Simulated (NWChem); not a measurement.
Molecule: C$_{2}$H$_{6}$O$_{2}$Si; SMILES O[C@H]1CO[SiH2]1

```xyz
11

O      0.2310    -1.9444     0.3356
C      0.0290    -0.8050    -0.4966
C     -1.2811    -0.0747    -0.0874
O     -0.7981     1.2536     0.2736
Si     0.8207     0.8689    -0.0011
H      1.1162    -2.2953     0.1548
H      0.0322    -1.0808    -1.5606
H     -2.0159     0.0116    -0.8954
H     -1.7385    -0.5669     0.7775
H      1.4734     1.7199    -1.0384
H      1.6925     0.8508     1.2074
```
Atoms are numbered in this order, from 1.

All runs: NWChem. The geometry was optimised at B3LYP/6-31G* (spherical d). Hybrids' shares of exact exchange are those that their runs print; pure functionals count as 0. The functionals differ in more than this share.

```
row              share of exact exchange  orbital gap (eV)
---------------  -----------------------  ----------------
PBE/def2-TZVP                       0.00              4.54
TPSSh/def2-TZVP                     0.10          withheld
B3LYP/def2-TZVP                     0.20              6.42
PBE0/def2-TZVP                      0.25              6.86
```

Q: Fit a straight line of the last column on the one before it, predict the withheld value, and compare with the run.

A: 
1. Means of the 3 shown rows: x = 0.150, y = 5.940. Slope Σ(x − x̄)(y − ȳ)/Σ(x − x̄)² = 0.3260/0.03500 = 9.314; intercept 4.543.
2. The shown rows scatter about the line by 0.011 (root mean square); the largest residual is +0.01, at B3LYP/def2-TZVP.
3. At x = 0.10 (TPSSh/def2-TZVP; inside the shown range) the line gives 5.47.
4. The run gives 5.77, +0.30 from the line.
